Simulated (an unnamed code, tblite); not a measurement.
Removing an electron: SiEtMe3 (C₅H₁₄Si). Charge 0, multiplicity 1. Geometry: PBE-D4/def2-SVP. The unnamed code, gas phase; energy differences of separate SCF runs; the oxidised species was run as a doublet alone.

```xyz
20

Si   -0.2123    0.2803    0.3549
C     0.2783    0.1391   -1.4806
C     0.9760   -1.1727   -1.8705
H     0.9299    1.0087   -1.7236
H    -0.6433    0.2816   -2.0890
H     1.2378   -1.2061   -2.9492
H     1.9188   -1.3190   -1.3026
H     0.3345   -2.0554   -1.6646
C     1.3318    0.1019    1.4422
H     1.8014   -0.8963    1.3196
H     1.0791    0.2237    2.5162
H     2.0930    0.8682    1.1853
C    -1.4495   -1.0896    0.7918
H    -1.7578   -1.0240    1.8561
H    -1.0126   -2.0971    0.6311
H    -2.3655   -1.0142    0.1694
C    -1.0086    1.9742    0.6555
H    -1.9133    2.1093    0.0267
H    -0.3036    2.7971    0.4150
H    -1.3143    2.0905    1.7163
```

The xTB rows come from tblite. Correlated methods freeze 10 core orbitals. The rows differ in basis, and correlated rows in double-zeta sets carry the largest basis error.

```csv
level,−HOMO (eV),vertical IE (eV),−LUMO (eV),HOMO–LUMO gap (eV)
GFN1-xTB,11.35,13.92,4.15,7.20
HF/def2-SVP,–,9.31,–,–
PBE0-D4/def2-TZVP,7.79,9.68,-0.82,8.62
CCSD/def2-SVP,–,9.90,–,–
```

Estimate the rows for GFN2-xTB, MP2/def2-SVP, CCSD(T)/def2-SVP.


| level | −HOMO (eV) | vertical IE (eV) | −LUMO (eV) | HOMO–LUMO gap (eV) |
| --- | --- | --- | --- | --- |
| GFN2-xTB | 10.35 | 13.03 | 3.38 | 6.97 |
| MP2/def2-SVP | – | 9.97 | – | – |
| CCSD(T)/def2-SVP | – | 9.87 | – | – |

Run but left out: PBE-D4/def2-TZVP, revPBE-D4/def2-TZVP (charge +1 doublet: an occupied level 0.02 to 0.03 eV above an empty one).  Raw xTB energy differences between charge states are shifted by several eV; the methods need an empirical correction for them.

Wall-clock times with 20 atoms in the input: PBE0-D4/def2-TZVP single point in the unnamed code (2 runs), 7.5 to 10 s each on one NVIDIA H100 GPU, with 2 threads; CCSD(T)/def2-SVP single point in the unnamed code (2 runs), 9 to 11 s each on one NVIDIA H100 GPU, with 2 threads. They ran on 2 threads of AMD EPYC 7R13, plus one NVIDIA H100 GPU. The times give a sense of scale, and aren't a controlled comparison. The hosts and some GPUs were shared, and the unnamed code was a development build.
